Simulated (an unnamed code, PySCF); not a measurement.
C3H6O3Sn. Atoms are numbered in the order given.

```xyz
13

C      3.1270    -0.1834     1.4230
C      2.4438     0.3293     0.5437
C      1.5649     0.8846    -0.4587
Sn    -0.4222     0.0072    -0.1670
O     -0.4336    -1.1773     1.4523
O     -1.9277     1.2944     0.1545
O     -0.8090    -0.9945    -1.8564
H      3.7721    -0.6073     2.1797
H      1.8639     0.6220    -1.4937
H      1.4536     1.9847    -0.3795
H      0.5021    -1.2888     1.7233
H     -2.2306     1.1540     1.0745
H     -1.7026    -1.3871    -1.8030
```

Geometry optimised at PBE-D3(BJ)/def2-SVP. The def2 effective core potentials stand for the cores of Sn; spin–orbit coupling is left out. The values are those of a single conformer.

Vertical ionisation energy (IE) and electron affinity (EA) in eV. Rows of orbital energies are one-electron estimates. Where ΔSCF, EOM or ADC give a negative EA the extra electron is unbound and the value depends on the basis.

```csv
level,IE,EA
"−ε(HOMO), −ε(LUMO), CAM-B3LYP/def2-TZVP (PySCF)",9.08,0.70
"−ε(HOMO), −ε(LUMO), PBE/def2-TZVP (PySCF)",6.59,2.59
"ΔSCF, CAM-B3LYP/def2-SVPD (unnamed code), final states of multiplicity 2 and 2",9.98,0.25
"ΔSCF, PBE/def2-SVPD (unnamed code), final states of multiplicity 2 and 2",9.30,0.45
```

**Question.** What vertical singlet–triplet gap does ΔSCF give with CAM-B3LYP/def2-SVPD (unnamed code) and with PBE/def2-SVPD (unnamed code)? (The exact figures need the calculation; the answer reports its results.)

**Answer.** 4.82 and 3.97 eV (triplet above singlet where positive).
